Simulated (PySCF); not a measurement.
PySCF input file for AlCl, SMILES [Cl][Al] (connectivity only; charge and spin as stated), neutral, multiplicity 1, PBE/def2-TZVPD. The structure is a stationary point at PBE0-D3(BJ)/def2-TZVPD.

```python
import numpy as np
from pyscf import gto, scf, dft, lo
from pyscf.data import radii
from pyscf.prop.polarizability import rks as pol

mol = gto.M(
    atom='''
    Al    0.00000000    0.00000000   -1.21662741
    Cl    0.00000000    0.00000000    0.93036214
    ''',
    basis='def2-TZVPD',
    charge=0,
    spin=0,
    symmetry=True,
    symmetry_subgroup='C2v',
    max_memory=1600,
    verbose=4,
)
mf = dft.RKS(mol, xc='pbe').density_fit(auxbasis='def2-universal-jkfit')
mf.grids.level = 3
mf.conv_tol = 1e-10
mf.max_cycle = 100
mf.kernel()
mf.analyze()

# [left out here: the lines that compute and print the populations, bond orders and multipoles]
```

Program output:

```
PySCF version 2.14.0

[INPUT] verbose = 4
[INPUT] num. atoms = 2
[INPUT] num. electrons = 30
[INPUT] charge = 0
[INPUT] spin (= nelec alpha-beta = 2S) = 0
[INPUT] symmetry True subgroup C2v
[INPUT] Mole.unit = angstrom
[INPUT] Symbol           X                Y                Z      unit          X                Y                Z       unit  Magmom
[INPUT]  1 Al     0.000000000000   0.000000000000  -1.216627410000 AA    0.000000000000   0.000000000000  -2.299092600539 Bohr   0.0
[INPUT]  2 Cl     0.000000000000   0.000000000000   0.930362140000 AA    0.000000000000   0.000000000000   1.758129641264 Bohr   0.0

nuclear repulsion = 54.470765175974
point group symmetry = Coov, use subgroup C2v
symmetry origin: [0.00000000e+00 0.00000000e+00 3.14954344e-09]
symmetry axis x: [1. 0. 0.]
symmetry axis y: [0. 1. 0.]
symmetry axis z: [0. 0. 1.]
num. orbitals of irrep A1 = 39
num. orbitals of irrep A2 = 8
num. orbitals of irrep B1 = 21
num. orbitals of irrep B2 = 21
number of shells = 31
number of NR pGTOs = 141
number of NR cGTOs = 89
basis = def2-TZVPD
ecp = {}


[settings echo left out]
init E= -702.369987365541
HOMO (A1) = -0.222298889228117  LUMO (B1) = -0.0825654838759053  gap/eV = 3.80234
cycle= 1 E= -702.349845283917  delta_E= 0.0201  |g|= 0.309  |ddm|= 0.967
HOMO (A1) = -0.212871178112607  LUMO (B1) = -0.0938844171113775  gap/eV = 3.23779
cycle= 2 E= -702.222988102664  delta_E= 0.127  |g|= 0.712  |ddm|= 0.947
HOMO (A1) = -0.220673775691729  LUMO (B2) = -0.0858469668819897  gap/eV = 3.66882
cycle= 3 E= -702.379170760111  delta_E= -0.156  |g|= 0.0575  |ddm|= 0.637
HOMO (A1) = -0.225377057592805  LUMO (B1) = -0.0899387993528276  gap/eV = 3.68546
cycle= 4 E= -702.379633438285  delta_E= -0.000463  |g|= 0.0308  |ddm|= 0.0573
HOMO (A1) = -0.223853815565199  LUMO (B2) = -0.088241037501108  gap/eV = 3.69021
cycle= 5 E= -702.379920723716  delta_E= -0.000287  |g|= 0.00544  |ddm|= 0.0254
HOMO (A1) = -0.223856468393706  LUMO (B2) = -0.0882599573313971  gap/eV = 3.68977
cycle= 6 E= -702.37992885532  delta_E= -8.13e-06  |g|= 0.000507  |ddm|= 0.0055
HOMO (A1) = -0.223782833504785  LUMO (B2) = -0.0881901929922257  gap/eV = 3.68966
cycle= 7 E= -702.379928926126  delta_E= -7.08e-08  |g|= 0.0001  |ddm|= 0.000839
HOMO (A1) = -0.223809569433488  LUMO (B2) = -0.0882096399350196  gap/eV = 3.68986
cycle= 8 E= -702.379928930394  delta_E= -4.27e-09  |g|= 1.32e-05  |ddm|= 0.000198
HOMO (A1) = -0.223807877110726  LUMO (B1) = -0.0882087547709318  gap/eV = 3.68984
cycle= 9 E= -702.379928930471  delta_E= -7.66e-11  |g|= 2.29e-06  |ddm|= 2.64e-05
HOMO (A1) = -0.223807583846661  LUMO (B2) = -0.0882084776129588  gap/eV = 3.68984
Extra cycle  E= -702.37992893047  delta_E= 6.82e-13  |g|= 3.57e-06  |ddm|= 7.63e-06
converged SCF energy = -702.37992893047
**** SCF Summaries ****
Total Energy =                        -702.379928930470328
Nuclear Repulsion Energy =              54.470765175973966
One-electron Energy =                -1081.387905396899896
Two-electron Energy =                  324.537211290455616
Two-electron Coulomb Energy =          371.083189630796142
DFT Exchange-Correlation Energy =      -46.545978340340547
HOMO-LUMO gap [eV] =                     3.689839623692249
Wave-function symmetry = A1
occupancy for each irrep:     A1   A2   B1   B2
                               9    0    3    3
**** MO energy ****
MO #1 (A1 #1), energy= -100.641379204584 occ= 2
MO #2 (A1 #2), energy= -55.4076216655368 occ= 2
MO #3 (A1 #3), energy= -9.1568781296376 occ= 2
MO #4 (A1 #4), energy= -6.97437481242908 occ= 2
MO #5 (B1 #1), energy= -6.97278009117161 occ= 2
MO #6 (B2 #1), energy= -6.9727800911716 occ= 2
MO #7 (A1 #5), energy= -3.96102791017061 occ= 2
MO #8 (B1 #2), energy= -2.56506010883501 occ= 2
MO #9 (B2 #2), energy= -2.56506010883501 occ= 2
MO #10 (A1 #6), energy= -2.55997466196258 occ= 2
MO #11 (A1 #7), energy= -0.729935396539165 occ= 2
MO #12 (A1 #8), energy= -0.365364612974616 occ= 2
MO #13 (B1 #3), energy= -0.291096269242018 occ= 2
MO #14 (B2 #3), energy= -0.29109626924202 occ= 2
MO #15 (A1 #9), energy= -0.223807583846661 occ= 2
MO #16 (B1 #4), energy= -0.0882084776129535 occ= 0
MO #17 (B2 #4), energy= -0.0882084776129588 occ= 0
MO #18 (A1 #10), energy= -0.0156536663035632 occ= 0
MO #19 (A1 #11), energy= 0.00737845288729259 occ= 0
MO #20 (A1 #12), energy= 0.0432297219403599 occ= 0
MO #21 (A2 #1), energy= 0.0474549807440957 occ= 0
MO #22 (A1 #13), energy= 0.0474549994910204 occ= 0
MO #23 (B1 #5), energy= 0.04747975409901 occ= 0
MO #24 (B2 #5), energy= 0.0474797540990046 occ= 0
MO #25 (B1 #6), energy= 0.0721705681001108 occ= 0
MO #26 (B2 #6), energy= 0.0721705681001108 occ= 0
MO #27 (A1 #14), energy= 0.101859366938307 occ= 0
MO #28 (A1 #15), energy= 0.131518644533067 occ= 0
MO #29 (A1 #16), energy= 0.176897844036562 occ= 0
MO #30 (A2 #2), energy= 0.176897882649741 occ= 0
MO #31 (B1 #7), energy= 0.179018617094808 occ= 0
MO #32 (B2 #7), energy= 0.179018617094805 occ= 0
MO #33 (A1 #17), energy= 0.198733338269233 occ= 0
MO #34 (A2 #3), energy= 0.220852530208104 occ= 0
MO #35 (A1 #18), energy= 0.220852615985209 occ= 0
MO #36 (B1 #8), energy= 0.227647643663602 occ= 0
MO #37 (B2 #8), energy= 0.227647643663598 occ= 0
MO #38 (A1 #19), energy= 0.237286188979224 occ= 0
MO #39 (B1 #9), energy= 0.311893383713519 occ= 0
MO #40 (B2 #9), energy= 0.311893383713516 occ= 0
MO #41 (A1 #20), energy= 0.33450058485872 occ= 0
MO #42 (A1 #21), energy= 0.383695004138115 occ= 0
MO #43 (B1 #10), energy= 0.49328723145118 occ= 0
MO #44 (B2 #10), energy= 0.49328723145118 occ= 0
MO #45 (A1 #22), energy= 0.526510102484419 occ= 0
MO #46 (A1 #23), energy= 0.555735300472161 occ= 0
MO #47 (A2 #4), energy= 0.555735698550866 occ= 0
MO #48 (B1 #11), energy= 0.558339402333548 occ= 0
MO #49 (B2 #11), energy= 0.558339402333541 occ= 0
MO #50 (B1 #12), energy= 0.692428949427329 occ= 0
MO #51 (B2 #12), energy= 0.692428949427331 occ= 0
MO #52 (A1 #24), energy= 0.717988481961081 occ= 0
MO #53 (A2 #5), energy= 0.728690216806522 occ= 0
MO #54 (A1 #25), energy= 0.728690942773358 occ= 0
MO #55 (A2 #6), energy= 0.75539337864918 occ= 0
MO #56 (A1 #26), energy= 0.755393612883633 occ= 0
MO #57 (B1 #13), energy= 0.772226616445327 occ= 0
MO #58 (B2 #13), energy= 0.772226616445336 occ= 0
MO #59 (A1 #27), energy= 0.805845945757241 occ= 0
MO #60 (B1 #14), energy= 0.943607346092586 occ= 0
MO #61 (B2 #14), energy= 0.943607346092573 occ= 0
MO #62 (A1 #28), energy= 1.00619472932998 occ= 0
MO #63 (A1 #29), energy= 1.05546520633772 occ= 0
MO #64 (B1 #15), energy= 1.79364935298498 occ= 0
MO #65 (B2 #15), energy= 1.79364935298498 occ= 0
MO #66 (A1 #30), energy= 1.84119980785834 occ= 0
MO #67 (A2 #7), energy= 1.8412059967879 occ= 0
MO #68 (B1 #16), energy= 1.89999061027668 occ= 0
MO #69 (B2 #16), energy= 1.89999061027667 occ= 0
MO #70 (A1 #31), energy= 1.9187748015182 occ= 0
MO #71 (B1 #17), energy= 2.00865862301419 occ= 0
MO #72 (B2 #17), energy= 2.00865862301419 occ= 0
MO #73 (A1 #32), energy= 2.05360737399863 occ= 0
MO #74 (A2 #8), energy= 2.0536077400669 occ= 0
MO #75 (A1 #33), energy= 2.13350559705078 occ= 0
MO #76 (B1 #18), energy= 2.24170034041671 occ= 0
MO #77 (B2 #18), energy= 2.24170034041673 occ= 0
MO #78 (B1 #19), energy= 2.28028011683755 occ= 0
MO #79 (B2 #19), energy= 2.28028011683756 occ= 0
MO #80 (A1 #34), energy= 2.34591596576179 occ= 0
MO #81 (A1 #35), energy= 2.65717270690806 occ= 0
MO #82 (A1 #36), energy= 6.81119817884968 occ= 0
MO #83 (B1 #20), energy= 8.99532855709103 occ= 0
MO #84 (B2 #20), energy= 8.995328557091 occ= 0
MO #85 (A1 #37), energy= 9.25326327580127 occ= 0
MO #86 (B1 #21), energy= 10.5922098992064 occ= 0
MO #87 (B2 #21), energy= 10.5922098992064 occ= 0
MO #88 (A1 #38), energy= 10.8849045157662 occ= 0
MO #89 (A1 #39), energy= 24.6526215244192 occ= 0
 ** Mulliken pop on meta-lowdin orthogonal AOs  **
 ** Mulliken pop  **
pop of  0 Al 1s           1.99998
pop of  0 Al 2s           1.99956
pop of  0 Al 3s           1.86554
pop of  0 Al 4s           0.01001
pop of  0 Al 5s           0.00051
pop of  0 Al 6s           0.00025
pop of  0 Al 2px          1.99968
pop of  0 Al 2py          1.99968
pop of  0 Al 2pz          1.99974
pop of  0 Al 3px          0.12729
pop of  0 Al 3py          0.12729
pop of  0 Al 3pz          0.51931
pop of  0 Al 4px          0.00122
pop of  0 Al 4py          0.00122
pop of  0 Al 4pz          0.00708
pop of  0 Al 5px          0.00023
pop of  0 Al 5py          0.00023
pop of  0 Al 5pz          0.00042
pop of  0 Al 6px          0.00007
pop of  0 Al 6py          0.00007
pop of  0 Al 6pz          0.00026
pop of  0 Al 3dxy         0.00000
pop of  0 Al 3dyz         0.00645
pop of  0 Al 3dz^2        0.00792
pop of  0 Al 3dxz         0.00645
pop of  0 Al 3dx2-y2      0.00000
pop of  0 Al 4dxy         0.00000
pop of  0 Al 4dyz         0.00002
pop of  0 Al 4dz^2        0.00044
pop of  0 Al 4dxz         0.00002
pop of  0 Al 4dx2-y2      0.00000
pop of  0 Al 5dxy         0.00000
pop of  0 Al 5dyz         0.00017
pop of  0 Al 5dz^2        0.00051
pop of  0 Al 5dxz         0.00017
pop of  0 Al 5dx2-y2      0.00000
pop of  0 Al 4f-3         0.00000
pop of  0 Al 4f-2         0.00000
pop of  0 Al 4f-1         0.00049
pop of  0 Al 4f+0         0.00052
pop of  0 Al 4f+1         0.00049
pop of  0 Al 4f+2         0.00000
pop of  0 Al 4f+3         0.00000
pop of  1 Cl 1s           1.99999
pop of  1 Cl 2s           1.99964
pop of  1 Cl 3s           1.85079
pop of  1 Cl 4s           0.00185
pop of  1 Cl 5s           0.00260
pop of  1 Cl 6s           0.00131
pop of  1 Cl 2px          1.99989
pop of  1 Cl 2py          1.99989
pop of  1 Cl 2pz          1.99988
pop of  1 Cl 3px          1.86027
pop of  1 Cl 3py          1.86027
pop of  1 Cl 3pz          1.71941
pop of  1 Cl 4px          0.00011
pop of  1 Cl 4py          0.00011
pop of  1 Cl 4pz          0.00123
pop of  1 Cl 5px          0.00018
pop of  1 Cl 5py          0.00018
pop of  1 Cl 5pz          0.00094
pop of  1 Cl 6px          0.00034
pop of  1 Cl 6py          0.00034
pop of  1 Cl 6pz          0.00029
pop of  1 Cl 7px          0.00004
pop of  1 Cl 7py          0.00004
pop of  1 Cl 7pz          0.00002
pop of  1 Cl 3dxy         0.00000
pop of  1 Cl 3dyz         0.00297
pop of  1 Cl 3dz^2        0.00812
pop of  1 Cl 3dxz         0.00297
pop of  1 Cl 3dx2-y2      0.00000
pop of  1 Cl 4dxy         0.00000
pop of  1 Cl 4dyz         0.00038
pop of  1 Cl 4dz^2        0.00113
pop of  1 Cl 4dxz         0.00038
pop of  1 Cl 4dx2-y2      0.00000
pop of  1 Cl 5dxy         0.00000
pop of  1 Cl 5dyz         0.00001
pop of  1 Cl 5dz^2        0.00009
pop of  1 Cl 5dxz         0.00001
pop of  1 Cl 5dx2-y2      0.00000
pop of  1 Cl 4f-3         0.00000
pop of  1 Cl 4f-2         0.00000
pop of  1 Cl 4f-1         0.00019
pop of  1 Cl 4f+0         0.00067
pop of  1 Cl 4f+1         0.00019
pop of  1 Cl 4f+2         0.00000
pop of  1 Cl 4f+3         0.00000
 [note: PySCF takes these on meta-Lowdin orbitals]
 ** Mulliken atomic charges  **
charge of    0Al =      0.31670
charge of    1Cl =     -0.31670
Dipole moment(X, Y, Z, Debye):  0.00000,  0.00000, -1.51858
Mulliken charges [ 0.2009 -0.2009] spin [0. 0.]
lowdin charges [ 0.0742 -0.0742] spin [0. 0.]
meta_lowdin charges [ 0.3167 -0.3167] spin [0. 0.]
IAO charges [ 0.3502 -0.3502] spin [0. 0.]
bond order Al1-Cl2: Mayer 1.177, Wiberg (Lowdin) 2.591
dipole / D [ 0.      0.     -1.5186] traceless quadrupole (Buckingham) / D A [[ 1.4778  0.      0.    ]
 [ 0.      1.4778  0.    ]
 [ 0.      0.     -2.9557]]
ESP charges [ 0.1726 -0.1726]
Isotropic polarizability 55.0674580512
Polarizability anisotropy 15.4689080227
```

Self-consistency was reached.
